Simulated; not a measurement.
Species: Ta4+. Configuration: [Kr] 4d10 4f14 5s2 5p4 5d1 6p2 (not the ground configuration). Method: scalar-relativistic Kohn-Sham, exchange-only r2SCAN, spin-unpolarised, spherical densities, finite nucleus; meta-GGA in the generalised Kohn-Sham scheme; Fermi nuclear charge, rms radius 5.3507 fm; computed with a radial shooting solver on a logarithmic mesh with Libxc functionals.

Normalised radial functions P(r) = r R(r), r in bohr:

```
   r/bohr * 6s (the largest magnitude, 0.772, reaches the edge; | marks zero)
 0.002314                             | *
 0.003651                             | *
 0.005761                             |  *
 0.009163                             |  *
  0.01446                             | *
  0.02281                             *
  0.03599                          *  |
  0.05678                         *   |
  0.08958                             *
   0.1413                             |     *
    0.223                             |*
   0.3518                    *        |
   0.5551                             | *
   0.8758                             |              *
    1.393                      *      |
    2.198  *                          |
    3.467              *              |
    5.471                           * |
    8.631                             *
```

6s (empty): eigenvalue -41.225 eV, 5 radial nodes at r = 0.0222, 0.0886, 0.229, 0.525, 1.26 bohr, <r> = 2.44 bohr, 90 % of the charge inside 3.44 bohr.

Run time: the run behind this took 0.17 s (wall time) on one thread of Arm Neoverse N1. The host was shared with other jobs.
